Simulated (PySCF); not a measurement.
Someone meant to run PySCF with PBE0/6-31G* on C$_{2}$H$_{5}$O (SMILES CC[O]), doublet, at a GFN2-xTB geometry.

The PySCF input:
```python
from pyscf import gto, scf, dft

mol = gto.M(
    atom='''
C     1.17191809   -0.13861492    0.23335589
C    -0.34359491   -0.31108949    0.15398349
O    -1.03045264    0.58901072   -0.50055513
H     1.62084732   -0.94877495    0.80144225
H     1.59524001   -0.12379096   -0.76860675
H     1.41159131    0.81016619    0.70845745
H    -0.76636098   -0.42127018    1.18828914
H    -0.76636098   -0.42127018    1.18828914
H    -0.58763560   -1.33018941   -0.24917730
''',
    basis='6-31g*',
    spin=1,
    verbose=4,
)

mf = dft.UKS(mol)
mf.xc = 'pbe0'
mf.kernel()
```

What the program printed (banner, timings and long lists left out):

```
Traceback (most recent call last):
  File "input.py", line 3, in <module>
  File "site-packages/pyscf/gto/mole.py", line 119, in M
  File "site-packages/pyscf/gto/mole.py", line 2604, in build
  File "site-packages/pyscf/gto/mole.py", line 2392, in nelec
RuntimeError: Electron number 26 and spin 1 are not consistent
Note mol.spin = 2S = Nalpha - Nbeta, not 2S+1
```

Problem. Why isn't this the intended calculation, and what should change?

Solution. The line of atom 7 was pasted twice. The program stops before any SCF cycle: `RuntimeError: Electron number 26 and spin 1 are not consistent`. Mend: delete the second copy.
```diff
-H    -0.76636098   -0.42127018    1.18828914
```
The mended run converges to -154.18413 Eh.
